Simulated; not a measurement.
Reactions of BGeH7OSi (`O[SiH2][BH][GeH3]`).

Gas-phase electronic energies from the program, PBE0-D4/def2-TZVP geometries. CCSD(T)/CBS adds triple-zeta CCSD(T) − MP2 to the extrapolated MP2 energy (def2 sets, frozen cores). This one scheme is used for every species, atoms too. DFT in def2-TZVPP. No spin–orbit coupling; open shells (•) take unrestricted orbitals. Spin–orbit coupling would lower the free atoms: a little for B, O, Si; clearly for Ge. Bonds to Ge are less sure, by a few kJ/mol each and by 10 to 20 or more in all where they break to atoms, as the def2 sets lack core-valence functions. Scalar relativity is left out up to krypton. Each species was taken in one conformer, which may not be the lowest. Close contacts that the SMILES don't draw, and that count in the energies: H···B 1.34 Å in `BB[SiH2]O`.

```tsv
reaction	CCSD(T)/CBS(def2) (kJ/mol)
`O[SiH2][BH][GeH3]` + CH₃SH → `C[S][GeH3]` + `B[SiH2]O`	?
`O[SiH2][BH][GeH3]` + `CC=N` → `C/C=[N]\[GeH3]` + `B[SiH2]O`	14
`O[SiH2][BH][GeH3]` + `F[SiH]1CS1` → `F[Si]1([GeH3])CS1` + `B[SiH2]O`	-17
`O[SiH2][BH][GeH3]` + BH₃ → `BB[SiH2]O` + GeH₄	?
`O[SiH2][BH][GeH3]` + CH₄ → `CB[SiH2]O` + GeH₄	3
`O[SiH2][BH][GeH3]` + NH₃ → `NB[SiH2]O` + GeH₄	-141
`O[SiH2][BH][GeH3]` + CH₃SH → `CS[BH][GeH3]` + `O[SiH3]`	?
`O[SiH2][BH][GeH3]` → `B[SiH2]O` + `[GeH2]`	175
`O[SiH2][BH][GeH3]` + NH₃ → `N[BH][GeH3]` + `O[SiH3]`	-163
`O[SiH2][BH][GeH3]` → B• + Ge• + 7 H• + O• + Si•	3394
```

Fill in the missing values. (Best estimate.)

The program gave: `O[SiH2][BH][GeH3]` + CH₃SH → `C[S][GeH3]` + `B[SiH2]O`: -38.2 kJ/mol; `O[SiH2][BH][GeH3]` + BH₃ → `BB[SiH2]O` + GeH₄: -35.4 kJ/mol; `O[SiH2][BH][GeH3]` + CH₃SH → `CS[BH][GeH3]` + `O[SiH3]`: -132.8 kJ/mol.

Largest T1 diagnostic: 0.014, for B•.

Wall times of runs on species here (3 to 11 atoms): PBE0-D4/def2-TZVPP single point (19 runs), 0.25 to 3.9 s each; PBE0-D4/def2-TZVP relaxation (19 runs), 0.85 s to 2.1 min each; CCSD(T)/def2-TZVPP single point (19 runs), 0.55 s to 6.2 min each; PBE0-D4/def2-TZVP vibrational analysis (16 runs), 1.7 s to 2.7 min each. They ran on 2 to 4 threads of various AMD EPYC, Arm Neoverse and Intel Xeon processors (where recorded). Some hosts were shared with other jobs. The program was a development build.
